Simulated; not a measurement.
Results of a calculation; reference values are marked as such.
Isoelectronic series with 17 electrons, each ion in its NIST ground configuration. Level of theory: scalar-relativistic Kohn-Sham, PBE, spin-polarised, spherical densities, finite nucleus; open shells are filled with parallel spins first (spin-orbit coupling, left out, can overturn this in heavy ions); Fermi nuclear charge, rms radius of each element as measured or else 0.836 A^(1/3) + 0.57 fm (a radial shooting solver on a logarithmic mesh with Libxc functionals). Total energies (hartree) and mean radii <r> (bohr):

ion,configuration,E (hartree),3p down,3p up,3s down,3s up
Cl,[Ne] 3s2 3p5,-461.44085,1.859,1.831,1.539,1.533
Mn8+,[Ne] 3s2 3p5,-1136.68829,0.7941,0.7922,0.7808,0.7794
As16+,[Ne] 3s2 3p5,-2129.85949,0.5190,0.5183,0.5257,0.5251
Nb24+,[Ne] 3s2 3p5,-3450.11666,0.3859,0.3856,0.3952,0.3949
In32+,[Ne] 3s2 3p5,-5110.63366,0.3067,0.3064,0.3152,0.3150
La40+,[Ne] 3s2 3p5,-7128.9733,0.2538,0.2536,0.2608,0.2606
Tb48+,[Ne] 3s2 3p5,-9528.0749,0.2159,0.2158,0.2210,0.2209
Ta56+,[Ne] 3s2 3p5,-12337.7210,0.1873,0.1872,0.1905,0.1904
Tl64+,[Ne] 3s2 3p5,-15597.1790,0.1648,0.1648,0.1661,0.1661
Ac72+,[Ne] 3s2 3p5,-19358.2674,0.1467,0.1467,0.1461,0.1460
Bk80+,[Ne] 3s2 3p5,-23691.9499,0.1318,0.1317,0.1291,0.1290
Db88+,[Ne] 3s2 3p5,-28697.1063,0.1192,0.1191,0.1143,0.1143

Run times: 12 timed runs behind this took 0.15 to 0.22 s of wall time each (median 0.16 s), on one thread (processor not recorded).
